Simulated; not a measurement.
Isolated molecules relaxed with PBE0-D4/def2-TZVP; ΔE leaves out vibrations. CBS: MP2 limit from def2 TZ/QZ plus the TZ coupled-cluster correction, frozen cores. Elements past krypton have def2 core potentials. For Ga, Ge, I outer-core shells are correlated without core-valence functions, which leaves a few kJ/mol of doubt a bond. Scalar relativity is left out up to krypton. One conformer a species, not always the lowest. Close contacts that the SMILES don't draw, and that count in the energies: Ga···O 2.24 Å in `O[SiH]([GeH3])[CH2][GaH2]`; Ga···O 2.24 Å in `O[SiH2][CH2][GaH2]`.

Consider the cleavage of the Ge–Si bond: `O[SiH]([GeH3])[CH2][GaH2]` + HI → `[GeH3][I]` + `O[SiH2][CH2][GaH2]`.

| species | CCSD(T)/CBS(def2) energy (Eh) |
| --- | --- |
| `O[SiH]([GeH3])[CH2][GaH2]` | -4407.82293 |
| HI | -298.03592 |
| `[GeH3][I]` | -2375.37957 |
| `O[SiH2][CH2][GaH2]` | -2330.50549 |

Question: Work out ΔE.

Answer: ΔE = (-2375.37957) + (-2330.50549) − (-4407.82293) − (-298.03592) = -0.02621 Eh = -68.8 kJ/mol.

Largest T1 diagnostic among the species: 0.013.

The D4 term adds +6.7 kJ/mol with B3LYP and +4.2 kJ/mol with PBE0; it sums over pairs of atoms, weighted by their polarisabilities, and B3LYP, whose exchange is more repulsive, gets the larger term. In def2-TZVPP, CCSD(T) changes the Hartree–Fock value by +31.0 kJ/mol (the triples alone add +2.8 kJ/mol) and MP2 changes it by +21.6 kJ/mol.

B3LYP here is the variant with VWN-RPA as its local correlation; programs differ in this.

Wall times of runs on species here (2 to 14 atoms): PBE0-D4/def2-TZVPP single point (4 runs), 0.35 to 5.5 s each on 2 to 4 threads, plus one NVIDIA H100 GPU for one of the runs; PBE0-D4/def2-TZVP vibrational analysis (4 runs), 3.6 s to 2.7 min each on 2 to 4 threads, plus one NVIDIA H100 GPU for 2 of the runs. They ran on AMD EPYC 7R13 or Intel Xeon Platinum 8488C (where recorded). Some hosts and some GPUs were shared, and the program was a development build.
